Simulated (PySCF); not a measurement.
MoCp(NO)2Cl, C₅H₅ClMoN₂O₂ (singlet state).
Bonds: Mo1–C2, Mo1–C3, Mo1–C4, Mo1–C5, Mo1–C6, Mo1–N12, Mo1–N14, Mo1–Cl16, C2–C3, C2–C6, C3–C4, C4–C5, C5–C6, N12–O13, N14–O15. Hydrogens: H7 on C2; H8 on C3; H9 on C4; H10 on C5; H11 on C6.

Method used: PBE0-D3(BJ)/def2-SVP geometry optimisation, gas phase, def2 core potentials past Kr in PySCF.

(1) What internal coordinates does the optimisation give?

Results:

(1) 
| bond | length (Å) |
| --- | --- |
| Mo1–C2, Mo1–C5 | 2.376 |
| Mo1–C3, Mo1–C4 | 2.319 |
| Mo1–C6 | 2.407 |
| Mo1–N12, Mo1–N14 | 1.808 |
| Mo1–Cl16 | 2.369 |
| C2–C3, C4–C5 | 1.429 |
| C2–C6, C3–C4, C5–C6 | 1.417 |
| C2–H7 and 4 like bonds | 1.089 |
| N12–O13, N14–O15 | 1.161 |

Bonds in one row agree within 0.01 Å and their mean is given. A selection of angles:
| angle | degrees |
| --- | --- |
| C2–Mo1–C3 | 35.4 |
| C2–Mo1–C4 | 58.8 |
| C2–Mo1–C5 | 58.0 |
| C2–Mo1–C6 | 34.5 |
| C2–Mo1–N12 | 150.3 |
| C2–Mo1–N14 | 100.1 |
| C2–Mo1–Cl16 | 101.0 |
| C3–Mo1–N12 | 117.9 |
| C3–Mo1–N14 | 91.7 |
| C3–Mo1–Cl16 | 136.3 |
| C6–Mo1–N12 | 132.9 |
| C6–Mo1–Cl16 | 83.2 |
| N12–Mo1–N14 | 91.7 |
| N12–Mo1–Cl16 | 102.9 |
| Mo1–C2–C3 | 70.1 |
| Mo1–C2–C6 | 74.0 |
| C3–C2–C6 | 107.6 |
| Mo1–C3–C4 | 72.2 |
| C2–C6–C5 | 108.7 |
| Mo1–N12–O13 | 168.8 |

Torsions: C2–Mo1–C4–C3 -38° (synclinal); C2–Mo1–C5–C4 -80° (synclinal).

The C–Mo distances run from 2.319 Å (Mo1–C3) to 2.407 Å (Mo1–C6), a spread of 0.088 Å. N12 (nitrogen bonded to Mo and O) is bent (angle 168.8°). Mo1 (molybdenum bonded to 5 C, Cl and 2 N) has angles from 34.4° to 150.4°.

Point group: Cs (tolerance 0.08 Å). Whether it is a minimum is left open (no frequencies).

Run time: the PBE0-D3(BJ)/def2-SVP geometry optimisation behind this (16 atoms in its input) took 4 min (wall time) on one thread of Intel Xeon 6975P-C, with a peak memory of 0.98 GiB. The host was shared, so the time is rough.
